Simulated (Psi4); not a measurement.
F3OSi, charge -1, singlet, geometry from GFN2-xTB (a state made from the parent by changing its charge) (a gas-phase anion, which may not be bound at this level); CAM-B3LYP/STO-3G run with Psi4.

Input for Psi4:
```
memory 2 GB

molecule mol {
-1 1
O     1.686044   -0.182333    0.208831
Si    0.188454   -0.020380    0.023342
F    -0.417338    1.456037   -0.311941
F    -0.812544   -0.408734    1.250692
F    -0.561975   -0.853527   -1.160688
}

set {
  basis sto-3g
  reference rks
  scf_type pk
  puream true
  d_convergence 1e-8
  dft_radial_points 99
  dft_spherical_points 590
}

energy('cam-b3lyp')
print_variables()
```

Output, abridged:

```
   => Loading Basis Set <=

    Name: STO-3G
    Role: ORBITAL
    Keyword: BASIS

         ---------------------------------------------------------
                                   SCF
               by Justin Turney, Rob Parrish, Andy Simmonett
                          and Daniel G. A. Smith
                              RKS Reference
         ---------------------------------------------------------

  ==> Geometry <==

    Molecular point group: c1
    Full point group: C1

    Geometry (in Angstrom), charge = -1, multiplicity = 1:

       Center              X                  Y                   Z               Mass
    ------------   -----------------  -----------------  -----------------  -----------------
         O            1.703890695001    -0.184262976561     0.211041396037    15.994914619570
         SI           0.206300695001    -0.022309976561     0.025552396037    27.976926534650
         F           -0.399491304999     1.454107023439    -0.309730603963    18.998403162730
         F           -0.794697304999    -0.410663976561     1.252902396037    18.998403162730
         F           -0.544128304999    -0.855456976561    -1.158477603963    18.998403162730

  Running in c1 symmetry.

  Rotational constants: A =      0.14605  B =      0.13349  C =      0.13349 [cm^-1]
  Rotational constants: A =   4378.51384  B =   4002.04508  C =   4002.04391 [MHz]
  Nuclear repulsion =  255.961259032130982

  Charge       = -1
  Multiplicity = 1
  Electrons    = 50
  Nalpha       = 25
  Nbeta        = 25

  ==> Algorithm <==

  SCF Algorithm Type is PK.
  DIIS enabled.
  MOM disabled.
  Fractional occupation disabled.
  Guess Type is SAD.
  Energy threshold   = 1.00e-06
  Density threshold  = 1.00e-08
  Integral threshold = 1.00e-12

  ==> Primary Basis <==

  Basis Set: STO-3G
    Blend: STO-3G
    Number of shells: 17
    Number of basis functions: 29
    Number of Cartesian functions: 29
    Spherical Harmonics?: true
    Max angular momentum: 1

  ==> DFT Potential <==

   => LibXC <=

    Version 7.1.2
    S. Lehtola, C. Steigemann, M. J. T. Oliveira, and M. A. L. Marques,  SoftwareX 7, 1–5 (2018) (10.1016/j.softx.2017.11.002)

   => Composite Functional: CAM-B3LYP <=

    CAM-B3LYP Hyb-GGA Exchange-Correlation Functional

    T. Yanai, D. P. Tew, and N. C. Handy,  Chem. Phys. Lett. 393, 51 (2004) (10.1016/j.cplett.2004.06.011)

    Deriv               =              1
    GGA                 =           TRUE
[...]
   @RKS iter   4:  -655.21593319619797   -7.27632e-03   8.82621e-04 DIIS/ADIIS
   @RKS iter   5:  -655.21640698397675   -4.73788e-04   6.79391e-05 DIIS
   @RKS iter   6:  -655.21641094618792   -3.96221e-06   1.28649e-05 DIIS
   @RKS iter   7:  -655.21641109924838   -1.53060e-07   6.68437e-07 DIIS
   @RKS iter   8:  -655.21641110004032   -7.91943e-10   7.97235e-08 DIIS
   @RKS iter   9:  -655.21641110004668   -6.36646e-12   4.51952e-09 DIIS
  Energy and wave function converged.

  ==> Post-Iterations <==

   Electrons on quadrature grid:
      Ntotal   =   50.0000007405 ; deviation = 7.405e-07

    Orbital Energies [Eh]
    ---------------------

    Doubly Occupied:

[...]
      25A      0.155020

    Virtual:

[...]
      29A      0.900330

    Final Occupation by Irrep:
              A
    DOCC [    25 ]
    NA   [    25 ]
    NB   [    25 ]

  @RKS Final Energy:  -655.21641110004668

   => Energetics <=

    Nuclear Repulsion Energy =            255.9612590321309824
    One-Electron Energy =               -1444.4729725056008647
    Two-Electron Energy =                 579.9302663878785324
    DFT Exchange-Correlation Energy =     -46.6349640144553419
    Empirical Dispersion Energy =           0.0000000000000000
    VV10 Nonlocal Energy =                  0.0000000000000000
    Total Energy =                       -655.2164111000466846

Computation Completed

Properties will be evaluated at   0.000000,   0.000000,   0.000000 [a0]

Properties computed using the SCF density matrix

 Multipole Moments:

 ------------------------------------------------------------------------------------
     Multipole            Electronic (a.u.)      Nuclear  (a.u.)        Total (a.u.)
 ------------------------------------------------------------------------------------

 L = 1.  Multiply by 2.5417464519 to convert [e a0] to [Debye]
 Dipole X            :         -2.4940810            1.6525335           -0.8415475
 Dipole Y            :          0.2697163           -0.1787092            0.0910071
 Dipole Z            :         -0.3089106            0.2046808           -0.1042299
 Magnitude           :                                                    0.8528472

 ------------------------------------------------------------------------------------

  Variable Map:
  ----------------------------------------------------------------------------
[...]
  Array Variable Map:
  ----------------------------------------------------------------------------
[...]
[...]
```
